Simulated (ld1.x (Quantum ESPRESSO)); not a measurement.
**Building the TM potential for chlorine (PBE, scalar-relativistic).**

Input for ld1.x (Quantum ESPRESSO) 7.5:

```
&input
   title='Cl', zed=17., rel=1, dft='PBE', iswitch=3,
   config='[Ne] 3s2 3p5',
   nld=2, rlderiv=0.70, eminld=-21.0, emaxld=5.0, deld=0.1
 /
 &inputp
   pseudotype=2, tm=.true., lloc=-1, rcloc=0.40,
   nlcc=.true., new_core_ps=.true.,
   file_pseudopw='Cl.UPF', file_wfcaegen='ae.wfc', file_wfcncgen='nc.wfc', file_beta='beta', file_chi='chi'
 /
2
2S  1  0   2.00   0.00  0.45  0.45  0.0
2P  2  1   6.00   0.00  0.65  0.65  0.0
 &test
   configts(1)='2s2 2p6 3s2 3p5'
 /
```

Command:

```bash
ld1.x < Cl.in > Cl.out
```

Output (shortened: banner, matrices, multipoles, cross overlaps and the repeated all-electron block are left out):

```
Program LD1 v.7.5
     --------------------------- All-electron run ----------------------------

     Cl
     scalar relativistic calculation

     atomic number is 17.00
     dft =PBE   lsd =0 sic =0 latt =0  beta=0.20 tr2=1.0E-14
     Exchange-correlation= PBE
                           (   1   4   3   4   0   0   0)
     mesh =1157 r(mesh) = 101.16842 a.u. xmin = -7.00 dx = 0.01250
     1 Ry =  13.60569312 eV, c = 137.03599908

     n l     nl                  e(Ry)          e(Ha)          e(eV)
     1 0     1S 1( 2.00)      -202.2174      -101.1087     -2751.3077
     2 0     2S 1( 2.00)       -18.5729        -9.2865      -252.6974
     2 1     2P 1( 6.00)       -14.0845        -7.0423      -191.6299
     3 0     3S 1( 2.00)        -1.5208        -0.7604       -20.6920
     3 1     3P 1( 5.00)        -0.6317        -0.3159        -8.5952

     final scf error:  6.9E-15 reached in  29 iterations

     Etot =    -922.868208 Ry,    -461.434104 Ha,  -12556.261626 eV

     Ekin =     927.016870 Ry,     463.508435 Ha,   12612.707057 eV
     Encl =   -2200.751035 Ry,   -1100.375518 Ha,  -29942.743227 eV
     Eh   =     407.011500 Ry,     203.505750 Ha,    5537.673571 eV
     Exc  =     -56.145543 Ry,     -28.072771 Ha,    -763.899028 eV

     normalization and overlap integrals

     s(1S/1S) =  1.000000  <r> =   0.0910  <r2> =    0.0111  r(max) =   0.0596
     s(2S/2S) =  1.000000  <r> =   0.4442  <r2> =    0.2345  r(max) =   0.3603
     s(2P/2P) =  1.000000  <r> =   0.4069  <r2> =    0.2064  r(max) =   0.3025
     s(3S/3S) =  1.000000  <r> =   1.5356  <r2> =    2.7455  r(max) =   1.2895
     s(3P/3P) =  1.000000  <r> =   1.8437  <r2> =    4.1034  r(max) =   1.4252

     ------------------------ End of All-electron run ------------------------

     --------------------- Generating NC pseudopotential ---------------------

      Generating local potential from pseudized AE potential:
      Matching radius rcloc =   0.4000

      Local pseudo, rcloc= 0.403 Estimated cut-off energy=   144.53 Ry

      Computing core charge for nlcc:

       r > 0.12 : true rho core
      Core charge pseudized with two Bessel functions
      Integrated core pseudo-charge :   8.65

      Wfc   2S  rcut= 0.446  Using Troullier-Martins method

      Wfc   2P  rcut= 0.648  Using Troullier-Martins method

     ------------------- End of pseudopotential generation -------------------

     Computing logarithmic derivative in   0.70332
     Computing logarithmic derivative in   0.70332
     Computing the partial wave expansion
     R is outside the sphere for l=    0 j= 0.00
     R is outside the sphere for l=    1 j= 0.00

     ---------------------- Testing the pseudopotential ----------------------

     Cl
     scalar relativistic calculation

     atomic number is 17.00   valence charge is 15.00
     dft =PBE   lsd =0 sic =0 latt =0  beta=0.20 tr2=1.0E-14
     mesh =1157 r(mesh) = 101.16842 xmin = -7.00 dx = 0.01250

     n l     nl             e AE (Ry)        e PS (Ry)    De AE-PS (Ry)
     1 0     2S   1( 2.00)      -18.57292      -18.57409        0.00118
     2 1     2P   1( 6.00)      -14.08454      -14.08468        0.00014
     2 0     3S   1( 2.00)       -1.52083       -1.53029        0.00946  !
     3 1     3P   1( 5.00)       -0.63174       -0.61526       -0.01647  !

     eps = 9.8E-15  iter = 20

     Etot =    -922.868208 Ry,    -461.434104 Ha,  -12556.261626 eV
     Etotps =  -380.776936 Ry,    -190.388468 Ha,   -5180.734144 eV

     Ekin =     260.602150 Ry,     130.301075 Ha,    3545.672878 eV
     Encl =    -799.069392 Ry,    -399.534696 Ha,  -10871.892929 eV
     Ehrt =     241.235334 Ry,     120.617667 Ha,    3282.173928 eV
     Ecxc =     -57.057217 Ry,     -28.528609 Ha,    -776.302988 eV
     (Ecc =     -19.997292 Ry,      -9.998646 Ha,    -272.077020 eV)
     Epseu=     -26.487811 Ry,     -13.243906 Ha,    -360.385033 eV

     ---------------------- End of pseudopotential test ----------------------
```

ld1.x takes every shell without a wave as core, so the model core holds the 3p, 3s electrons as well and exchange and correlation see them twice. This cancels in the reference configuration, but the file is broken for other ones, and its errors say nothing about a proper core correction.

Generation and configuration tests took about 1.7 s on one core of a shared server CPU.

Transferability test of the new file with ld1.x, input:

```
&input
   title='Cl', zed=17., rel=1, dft='PBE', iswitch=2,
   config='[Ne] 3s2 3p5'
 /
 &test
   file_pseudo='Cl.UPF', nconf=8,
   configts(1)='2s2 2p6 3s2 3p5',
   configts(2)='2s2 2p6 3s2 3p4',
   configts(3)='2s2 2p6 3s2 3p3',
   configts(4)='2s2 2p6 3s2 3p2',
   configts(5)='2s2 2p6 3s2 3p4.5',
   configts(6)='2s2 2p6 3s2 3p5.3',
   configts(7)='2s2 2p5 3s2 3p5',
   configts(8)='2s2 2p6 3s1 3p5'
 /
```

```bash
ld1.x < Cl.test.in > Cl.test.out
```

Pseudopotential blocks of its output, shortened (energy terms left out):

```
     ---------------------- Testing the pseudopotential ----------------------

     n l     nl             e AE (Ry)        e PS (Ry)    De AE-PS (Ry)
     1 0     2S   1( 2.00)      -18.57292      -18.57409        0.00118
     2 1     2P   1( 6.00)      -14.08454      -14.08468        0.00014
     2 0     3S   1( 2.00)       -1.52083       -1.53029        0.00946  !
     3 1     3P   1( 5.00)       -0.63174       -0.61526       -0.01647  !

     eps = 1.0E-14  iter = 20

     Etot =    -922.868208 Ry,    -461.434104 Ha,  -12556.261626 eV
     Etotps =  -380.776936 Ry,    -190.388468 Ha,   -5180.734144 eV

     ---------------------- End of pseudopotential test ----------------------

          ---------------------- Testing the pseudopotential ----------------------

     n l     nl             e AE (Ry)        e PS (Ry)    De AE-PS (Ry)
     1 0     2S   1( 2.00)      -19.51567      -19.51605        0.00037
     2 1     2P   1( 6.00)      -15.02953      -15.02790       -0.00163
     2 0     3S   1( 2.00)       -2.35887       -2.37784        0.01897  !
     3 1     3P   1( 4.00)       -1.42777       -1.41982       -0.00795  !

     eps = 9.6E-16  iter = 12

     Etot =    -921.848393 Ry,    -460.924196 Ha,  -12542.386340 eV
     Etotps =  -379.769571 Ry,    -189.884786 Ha,   -5167.028247 eV
     dEtot_ae =       1.019815 Ry
     dEtot_ps =       1.007365 Ry,   Delta E=       0.012450 Ry

     ---------------------- End of pseudopotential test ----------------------

          ---------------------- Testing the pseudopotential ----------------------

     n l     nl             e AE (Ry)        e PS (Ry)    De AE-PS (Ry)
     1 0     2S   1( 2.00)      -20.62267      -20.61818       -0.00450
     2 1     2P   1( 6.00)      -16.14073      -16.13240       -0.00833  !
     2 0     3S   1( 2.00)       -3.30131       -3.33456        0.03325  !
     3 1     3P   1( 3.00)       -2.32879       -2.33305        0.00427

     eps = 1.2E-15  iter = 12

     Etot =    -919.978069 Ry,    -459.989035 Ha,  -12516.939290 eV
     Etotps =  -377.901246 Ry,    -188.950623 Ha,   -5141.608384 eV
     dEtot_ae =       2.890138 Ry
     dEtot_ps =       2.875690 Ry,   Delta E=       0.014448 Ry

     ---------------------- End of pseudopotential test ----------------------

          ---------------------- Testing the pseudopotential ----------------------

     n l     nl             e AE (Ry)        e PS (Ry)    De AE-PS (Ry)
     1 0     2S   1( 2.00)      -21.87408      -21.85907       -0.01501  !
     2 1     2P   1( 6.00)      -17.39861      -17.37692       -0.02169  !
     2 0     3S   1( 2.00)       -4.32741       -4.38043        0.05302  !
     3 1     3P   1( 2.00)       -3.31582       -3.33663        0.02082  !

     eps = 8.7E-17  iter = 12

     Etot =    -917.162526 Ry,    -458.581263 Ha,  -12478.631870 eV
     Etotps =  -375.073381 Ry,    -187.536691 Ha,   -5103.133326 eV
     dEtot_ae =       5.705682 Ry
     dEtot_ps =       5.703555 Ry,   Delta E=       0.002127 Ry

     ---------------------- End of pseudopotential test ----------------------

          ---------------------- Testing the pseudopotential ----------------------

     n l     nl             e AE (Ry)        e PS (Ry)    De AE-PS (Ry)
     1 0     2S   1( 2.00)      -19.02197      -19.02310        0.00114
     2 1     2P   1( 6.00)      -14.53448      -14.53419       -0.00028
     2 0     3S   1( 2.00)       -1.92498       -1.93857        0.01359  !
     3 1     3P   1( 4.50)       -1.01498       -1.00228       -0.01271  !

     eps = 9.4E-15  iter = 18

     Etot =    -922.457888 Ry,    -461.228944 Ha,  -12550.678939 eV
     Etotps =  -380.373917 Ry,    -190.186958 Ha,   -5175.250783 eV
     dEtot_ae =       0.410320 Ry
     dEtot_ps =       0.403020 Ry,   Delta E=       0.007300 Ry

     ---------------------- End of pseudopotential test ----------------------

          ---------------------- Testing the pseudopotential ----------------------

     n l     nl             e AE (Ry)        e PS (Ry)    De AE-PS (Ry)
     1 0     2S   1( 2.00)      -18.32736      -18.32844        0.00108
     2 1     2P   1( 6.00)      -13.83865      -13.83885        0.00020
     2 0     3S   1( 2.00)       -1.29508       -1.30279        0.00772  !
     3 1     3P   1( 5.30)       -0.41816       -0.40003       -0.01813  !

     eps = 9.6E-15  iter = 20

     Etot =    -923.025344 Ry,    -461.512672 Ha,  -12558.399577 eV
     Etotps =  -380.928885 Ry,    -190.464442 Ha,   -5182.801506 eV
     dEtot_ae =      -0.157137 Ry
     dEtot_ps =      -0.151948 Ry,   Delta E=      -0.005188 Ry

     ---------------------- End of pseudopotential test ----------------------

          ---------------------- Testing the pseudopotential ----------------------

     n l     nl             e AE (Ry)        e PS (Ry)    De AE-PS (Ry)
     1 0     2S   1( 2.00)      -21.19364      -21.24880        0.05516  !
     2 1     2P   1( 5.00)      -16.86825      -16.87493        0.00668  !
     2 0     3S   1( 2.00)       -2.58673       -2.60987        0.02314  !
     3 1     3P   1( 5.00)       -1.60736       -1.58499       -0.02238  !

     eps = 8.3E-15  iter = 19

     Etot =    -907.421621 Ry,    -453.710811 Ha,  -12346.100109 eV
     Etotps =  -365.321274 Ry,    -182.660637 Ha,   -4970.449151 eV
     dEtot_ae =      15.446587 Ry
     dEtot_ps =      15.455662 Ry,   Delta E=      -0.009075 Ry

     ---------------------- End of pseudopotential test ----------------------

          ---------------------- Testing the pseudopotential ----------------------

     n l     nl             e AE (Ry)        e PS (Ry)    De AE-PS (Ry)
     1 0     2S   1( 2.00)      -19.61235      -19.62640        0.01404  !
     2 1     2P   1( 6.00)      -15.12477      -15.13941        0.01465  !
     2 0     3S   1( 1.00)       -2.40591       -2.42901        0.02310  !
     3 1     3P   1( 5.00)       -1.46886       -1.46241       -0.00645  !

     eps = 9.8E-15  iter = 12

     Etot =    -920.914288 Ry,    -460.457144 Ha,  -12529.677195 eV
     Etotps =  -378.807209 Ry,    -189.403605 Ha,   -5153.934643 eV
     dEtot_ae =       1.953920 Ry
     dEtot_ps =       1.969727 Ry,   Delta E=      -0.015807 Ry

     ---------------------- End of pseudopotential test ----------------------
```
